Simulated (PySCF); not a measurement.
A species of formula C7H9N has this rotational fingerprint, computed with PBE0-D3(BJ)/def2-SVP geometry optimisation, gas phase in PySCF:

```
Rotational constants : A = 5478, B = 1453, C = 1158 MHz
Dipole components    : |μa| = 1.30 D, |μb| = 0.00 D, |μc| = 0.98 D
Inertial defect      : -3.56 u·Å²
κ                    : -0.86
```

Task: Which structure is it? (One computed conformer of each.)
A. `[CH2:1]=[C:2](/[CH:3]=[CH:4]\[C:5]#[N:6])[CH2:7][CH3:8]` with C1–C2–C3–C4 175°, C1–C2–C7–C8 101°
B. p-toluidine, `Cc1ccc(N)cc1`
C. `CC1=CC=CC=C1N`
D. `[NH2:1][CH2:2][c:3]1[cH:4][cH:5][cH:6][cH:7][cH:8]1` with H–N1–C2–C3 58° and -57°, N1–C2–C3–C4 -88°

Result: B. It is Cc1ccc(N)cc1, an asymmetric top, point group Cs. The candidates at the same level (rigid rotor, commonest isotopes):

```
         SMILES  A (MHz)  B (MHz)  C (MHz)  μa (D)  μb (D)  μc (D)  Δ (u·Å²)  point group           rotor
     NCc1ccccc1     4592     1468     1214    1.07    0.00    0.52    -37.91           Cs  asymmetric top
C=C(/C=C\C#N)CC     3050     1610     1153    3.32    1.86    0.71    -41.45           C1  asymmetric top
   Cc1ccc(N)cc1     5478     1453     1158    1.30    0.00    0.98     -3.56           Cs  asymmetric top
     Cc1ccccc1N     3249     2191     1321    1.59    0.77    0.88     -3.56            –  asymmetric top
```

`C=C(/C=C\C#N)CC` has A 44 % too low; `Cc1ccccc1N` has B 51 % too high; `NCc1ccccc1` has A 16 % too low. In the right answer the mirror of this Cs structure is the ac plane, so μb vanishes by symmetry (the 0.01 D computed is a residue). No structure here is proved a minimum.

Cost: 4 timed runs behind this (PBE0-D3(BJ)/def2-SVP geometry optimisation; inputs of 17 atoms) needed 36 s to 1.8 min of wall time each, on one thread of Arm Neoverse N1 (where recorded). Some hosts were shared with other jobs, which can slow a run.
